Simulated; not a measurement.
Program: an electronic-structure code. Geometries: PBE0-D4/def2-TZVP. ΔE: electronic, gas phase. CCSD(T)/CBS is the MP2 limit (def2-TZVPP, def2-QZVPP) plus CCSD(T) − MP2 in def2-TZVPP, frozen cores. DFT in def2-TZVPP. For Ge outer-core shells are correlated without core-valence functions, which leaves a few kJ/mol of doubt a bond. Scalar relativity is left out up to krypton. One conformer a species, not always the lowest.

Reaction (cleavage of the Ge–Si bond): `O[SiH2][SiH2][GeH3]` + `[CH3][Al]([OH])[F]` → `[CH3][Al]([F])[O][GeH3]` + `O[SiH2][SiH3]`

```tsv
level	ΔE (kJ/mol)
PBE-D4	6.8
r2SCAN-D4	-5.5
PBE0-D4	3.2
ωB97X-V	-12.9
HF/def2-QZVPP	-40.4
SCS-MP2/def2-QZVPP	-20.7
HF/CBS(def2)	-40.7
MP2/CBS(def2)	-8.2
```

**Question.** What does CCSD(T)/CBS give? (Best estimate.)

**Answer.** The calculation gave: -7.3 kJ/mol. The listed levels differ from it by 14.1, 1.8, 10.5, -5.6, -33.1, -13.4, -33.4, -0.9 kJ/mol.

Largest T1 diagnostic among the species: 0.012.

In def2-TZVPP, CCSD(T) changes the Hartree–Fock value by +25.1 kJ/mol (the triples alone add +2.2 kJ/mol) and MP2 changes it by +24.1 kJ/mol. From PBE to PBE0 (25 % exact exchange), in def2-TZVPP and without D4, ΔE moves by −3.4 kJ/mol.

CCSD(T)/CBS has its own doubt, a few kJ/mol and more with outer-core shells, so smaller differences from it don't rank the levels.

Wall-clock times of runs on species here (8 to 12 atoms): PBE-D4/def2-TZVPP single point (4 runs), 1.6 to 3.2 s each on 2 to 4 threads; CCSD(T)/def2-TZVPP single point (4 runs), 2.4 s to 6 min each on 2 to 4 threads, plus one NVIDIA H100 GPU for one of the runs. They ran on various AMD EPYC and Arm Neoverse processors (where recorded). Some hosts and some GPUs were shared with other jobs. The program was a development build.
